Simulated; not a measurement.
A set of 12 reactions (ligand exchange), with CCSD(T)/CBS values in kJ/mol:

```json
{"reaction": "`C[SiH2][SiH2][SeH]` + `BN` → `BN[SiH2]C` + `[SiH3][SeH]`", "ΔE": "-38.5"}
{"reaction": "`CB(C)[SeH]` + H–F → `CB(F)[SeH]` + CH₄", "ΔE": "-127.1"}
{"reaction": "`CO[SiH2]S[SiH3]` + `C#CO` → `C#CO[SiH3]` + `CO[SiH2]S`", "ΔE": "-20.6"}
{"reaction": "`C=C[SiH2][SiH](F)F` + HI → `C=C[SiH2]I` + `F[SiH2]F`", "ΔE": "-105.6"}
{"reaction": "`[BH2][GeH2][SiH3]` + H–F → `[BH2][GeH2][F]` + SiH₄", "ΔE": "-24.8"}
{"reaction": "`[SiH3][O][AlH][SiH3]` + `N=CCF` → `FC/C=N\\[SiH3]` + `[AlH2][O][SiH3]`", "ΔE": "-17.6"}
{"reaction": "`C=N[SiH2]NC` + CH₃NH₂ → `CN[SiH2]NC` + `C=N`", "ΔE": "-16.2"}
{"reaction": "`C=C([SiH3])CC` + `BN` → `BN[SiH3]` + `C=CCC`", "ΔE": "-41.0"}
{"reaction": "`B[SiH2]/C=C/O` + `CN[SiH2]N` → `BN(C)[SiH2]N` + `O/C=C/[SiH3]`", "ΔE": "-177.8"}
{"reaction": "`C[Se][SnH2][Cl]` + HBr → `[Cl][SnH2][Br]` + `C[SeH]`", "ΔE": "-19.7"}
{"reaction": "`CB(C)[SeH]` + NH₃ → `CB(C)N` + H₂Se", "ΔE": "-41.9"}
{"reaction": "`[NH2][AlH][SiH]([SiH3])Cl` + HCl → `[NH2][AlH][Cl]` + `[SiH3][SiH2]Cl`", "ΔE": "-158.3"}
```

Isolated molecules relaxed with PBE0-D4/def2-TZVP; ΔE leaves out vibrations. CCSD(T)/CBS is the MP2 limit (def2-TZVPP, def2-QZVPP) plus CCSD(T) − MP2 in def2-TZVPP, frozen cores. This one scheme is used for every species. Double bonds are as drawn, so ΔE can hold a change between cis and trans. Functionals use def2-TZVPP. B3LYP here is the variant with VWN-RPA as its local correlation; programs differ in this. Elements past krypton have def2 core potentials. For Br, Ge, I, Se, Sn outer-core shells are correlated without core-valence functions, which leaves a few kJ/mol of doubt a bond. Scalar relativity is left out up to krypton. Each species was taken in one conformer, which may not be the lowest.

Question: Give the mean, mean absolute and largest difference (level minus CCSD(T)/CBS, kJ/mol) for: PBE-D4, PBE0-D4, B3LYP-D4, ωB97X-V, B2PLYP, PBE, r2SCAN, PBE0, HF/def2-TZVPP, SCS-MP2/def2-TZVPP, CCSD/def2-TZVPP, CCSD(T)/def2-TZVPP, HF/def2-QZVPP, MP2/def2-QZVPP. (Best estimate.)

Answer: the program gave:
| level | mean | mean absolute | largest |
| --- | --- | --- | --- |
| PBE-D4 | 12.0 | 12.8 | 32.6 |
| PBE0-D4 | 8.1 | 9.1 | 24.7 |
| B3LYP-D4 | -2.3 | 6.0 | -13.0 |
| ωB97X-V | -2.4 | 5.0 | -17.1 |
| B2PLYP | -6.2 | 7.2 | -17.3 |
| PBE | 9.3 | 11.8 | 32.7 |
| r2SCAN | 1.1 | 6.4 | 21.2 |
| PBE0 | 5.6 | 8.4 | 25.0 |
| HF/def2-TZVPP | -22.8 | 23.6 | -59.9 |
| SCS-MP2/def2-TZVPP | -7.1 | 7.3 | -17.7 |
| CCSD/def2-TZVPP | -3.9 | 5.1 | -11.9 |
| CCSD(T)/def2-TZVPP | -0.9 | 2.9 | 7.0 |
| HF/def2-QZVPP | -23.7 | 24.5 | -59.7 |
| MP2/def2-QZVPP | -2.1 | 5.1 | -13.9 |

The largest T1 diagnostic in the set is 0.013, for `B[SiH2]/C=C/O` (customary mark 0.02).

CCSD(T)/CBS is a level of theory with its own doubt, and the functionals carry their triple-zeta basis error, so these figures describe this set and don't rank the functionals.

Wall times of runs on species here (2 to 15 atoms): PBE-D4/def2-TZVPP single point (45 runs), 0.2 to 4.6 s each on 2 to 4 threads, plus one NVIDIA H100 GPU for one of the runs; B3LYP-D4/def2-TZVPP single point (45 runs), 0.25 to 9 s each on 2 to 4 threads, plus one NVIDIA H100 GPU for one of the runs; wB97X-V/def2-TZVPP single point (45 runs), 0.4 to 17 s each on 2 to 4 threads, plus one NVIDIA H100 GPU for one of the runs; MP2/def2-QZVPP single point (31 runs), 4.2 to 41 s each on 2 to 4 threads, plus one NVIDIA H100 GPU for one of the runs; PBE0-D4/def2-TZVP relaxation (45 runs), 0.65 s to 2.3 min each on 2 to 4 threads, plus one NVIDIA H100 GPU for 2 of the runs; PBE0-D4/def2-TZVP vibrational analysis (36 runs), 1.2 s to 3.8 min each on 2 to 4 threads, plus one NVIDIA H100 GPU for one of the runs. They ran on various AMD EPYC, Arm Neoverse and Intel Xeon processors (where recorded). Some hosts and some GPUs were shared with other jobs. The program was a development build.
